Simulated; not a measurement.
Mt I, configuration [Rn] 5f14 6d7 7s2 (a chosen configuration; the ground configuration is not known).

All-electron calculation, scalar-relativistic Kohn-Sham, PBE, spin-polarised, spherical densities, finite nucleus; open shells are filled with parallel spins first (spin-orbit coupling, left out, can overturn this in heavy ions); Fermi nuclear charge, rms radius 6.02 fm (estimated from 0.836 A^(1/3) + 0.57 fm); hard spherical wall at 15 bohr. Program: a radial shooting solver on a logarithmic mesh with Libxc functionals.

Energy parts (eV):
part                       energy
total                 -1186127.23
kinetic                1534120.47
electron-nucleus      -3129160.17
Hartree                 426537.65
exchange-correlation    -17625.19

Orbitals (lengths in bohr, moments of r in powers of bohr; r(90%) holds 90 % of the orbital's charge):
orbital  occ.  eigenvalue (eV)      <r>  r(90%)   <1/r>      <r^2>
1s up       1        -178470.1  0.01033  0.0196   174.5  0.0001548
1s down     1        -178470.1  0.01033  0.0196   174.5  0.0001548
2s up       1        -35843.04  0.04335  0.0685   41.22   0.002259
2s down     1        -35842.96  0.04335  0.0685   41.22   0.002259
2p up       3        -27454.28  0.04307  0.0708   30.22   0.002286
2p down     3        -27454.20  0.04307  0.0708   30.22   0.002286
3s up       1        -9527.272   0.1129   0.167   14.79    0.01464
3s down     1        -9527.242   0.1129   0.167   14.79    0.01464
3p up       3        -7279.387   0.1216   0.182   11.81    0.01721
3p down     3        -7279.356   0.1216   0.182   11.81    0.01721
3d up       5        -5832.093   0.1120   0.173   10.68    0.01464
3d down     5        -5832.035   0.1120   0.173   10.68    0.01464
4s up       1        -2673.029   0.2409   0.344   6.478    0.06555
4s down     1        -2672.961   0.2410   0.344   6.478    0.06555
4p up       3        -1944.712   0.2683   0.386   5.346    0.08171
4p down     3        -1944.652   0.2683   0.386   5.346    0.08170
4d up       5        -1393.514   0.2770   0.408   4.793    0.08812
4d down     5        -1393.442   0.2770   0.408   4.793    0.08812
4f up       7        -869.9611   0.2639   0.402   4.439    0.08039
4f down     7        -869.8918   0.2639   0.402   4.440    0.08038
5s up       1        -668.9589   0.4786   0.673   3.053     0.2561
5s down     1        -668.7923   0.4786   0.673   3.053     0.2561
5p up       3        -428.8732   0.5509   0.780   2.522     0.3404
5p down     3        -428.7303   0.5509   0.780   2.522     0.3405
5d up       5        -231.2079   0.6251   0.902   2.145     0.4427
5d down     5        -231.0706   0.6249   0.901   2.145     0.4424
5f up       7         -50.0503   0.7766    1.18   1.677     0.7073
5f down     7         -49.7411   0.7738    1.18   1.682     0.7012
6s up       1        -112.2171    1.001    1.41   1.355      1.116
6s down     1        -111.5464   0.9973    1.41   1.361      1.109
6p up       3         -51.1350    1.262    1.81   1.036      1.787
6p down     3         -49.8435    1.256    1.80   1.043      1.771
6d up       5          -6.5763    1.966    3.04  0.6598      4.565
6d down     2          -4.9815    2.020    3.17  0.6493      4.891
6f down     0           2.5458    9.739    12.4  0.1088      99.29
7s up       1          -8.6063    2.657    3.90  0.4774      8.012
7s down     1          -7.3953    2.746    4.07  0.4616      8.600
7p up       0          -1.1930    4.633    7.20  0.2713      25.10
7p down     0          -0.8184    5.036    7.89  0.2485      29.70
7d down     0           1.4463    8.824    11.9  0.1295      83.43

The highest occupied level is 6d down at -4.981 eV. The density falls to 0.001 e/bohr^3 at r = 4.54 bohr. Spin moment in Bohr magnetons: 3. The spin density at the nucleus is 7.2 e/bohr^3 (1s -0.2, 2s -6.4, 3s 2.4, 4s 4.0, 5s 0.5, 6s -95.8, 7s 102.7). Summed over all electrons, <r^2> = 81.88 bohr^2, which gives a Langevin (diamagnetic) susceptibility term of -64.9 x 10^-6 cm^3/mol. The pressure on the wall is 0.00000123 GPa. The electron density at the nucleus is 3.075e+07 e/bohr^3 (large components only).

Time and hardware: the calculation behind this took 0.37 s of wall time on one thread (processor not recorded).
